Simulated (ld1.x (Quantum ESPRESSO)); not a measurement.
# aluminium ultrasoft: all-electron and pseudo phase curves

- Element: Al
- Generator: ld1.x (Quantum ESPRESSO) 7.5
- Type: ultrasoft
- Functional: LDA (PZ)
- Relativity: non-relativistic
- Frozen core: [Ne]
- Valence charge: 3
- Reference configuration: 3s1 3p0 (charge +2)
- Partial waves: 3s (bound): rcut 1.80, rcutus 2.20 bohr; 3s channel at -0.35 Ry: rcut 1.80, rcutus 2.20 bohr; 3p (bound, empty): rcut 1.60, rcutus 1.90 bohr; 3p channel at 0.75 Ry: rcut 1.60, rcutus 1.90 bohr; 3d channel at -0.05 Ry: rc 2.45 bohr
- Local potential: the d channel
- Core correction: Bessel-smoothed model core inside 1.75 bohr
- Augmentation charge: built from norm-conserving waves at rcut, not smoothed further

The phase is arctan(r·u′/u) with u = r·R(r), unwrapped; energies in Ry, scanned from -4 to 5 Ry. A pole is an energy at which the radial function vanishes at the test radius. The pseudo phase is shifted by a multiple of π to meet the all-electron one at the reference energy, and phase errors are pseudo minus all-electron; the curves can meet again beyond the range given. Levels narrower than the energy grid can be missing from the lists of poles.

```
channel  radius (bohr)  reference energy (Ry)  poles, all-electron  poles, pseudo  unbroken range about the reference energy with phases within 0.05 rad  phase error 1 Ry above the reference energy (rad)
      s           2.66                  -1.76                -0.75          -0.75                                                              below 1.9                                             -0.000
      p           2.66                  -1.28                 0.02           0.02                                                              below 2.2                                             -0.000
      d           2.66                  -0.05                 0.80           0.81                                                              below 2.2                                             +0.004
```

The ghost test of this file was not conclusive. Its overlap operator is not positive definite in a basis up to 400 Ry (lowest eigenvalue p -20.25), so the file is unfit for use: the generalised eigenproblem breaks down once the basis is large enough, and its test numbers describe a broken file.

Phases in the p channel:

```tsv
E (Ry)	all-electron	pseudo
-4.00	1.320	1.320
-3.76	1.306	1.305
-3.52	1.288	1.287
-3.28	1.266	1.266
-3.04	1.239	1.238
-2.80	1.203	1.202
-2.56	1.154	1.153
-2.32	1.082	1.082
-2.08	0.968	0.968
-1.84	0.763	0.762
-1.60	0.343	0.343
-1.36	-0.373	-0.373
-1.12	-0.945	-0.945
-0.88	-1.229	-1.229
-0.64	-1.378	-1.379
-0.40	-1.470	-1.470
-0.16	-1.534	-1.534
0.08	-1.583	-1.583
0.32	-1.623	-1.623
0.56	-1.660	-1.660
0.80	-1.695	-1.694
1.04	-1.732	-1.730
1.28	-1.772	-1.769
1.52	-1.821	-1.815
1.76	-1.883	-1.871
2.00	-1.968	-1.945
2.24	-2.100	-2.051
2.48	-2.325	-2.218
2.72	-2.742	-2.500
2.96	-3.371	-2.970
3.20	-3.885	-3.526
3.44	-4.168	-3.926
3.68	-4.325	-4.158
3.92	-4.422	-4.297
4.16	-4.487	-4.386
4.40	-4.534	-4.448
4.64	-4.570	-4.494
4.88	-4.598	-4.528
```

Time and hardware: the run behind this took 1.2 s of wall time on one thread (processor not recorded).
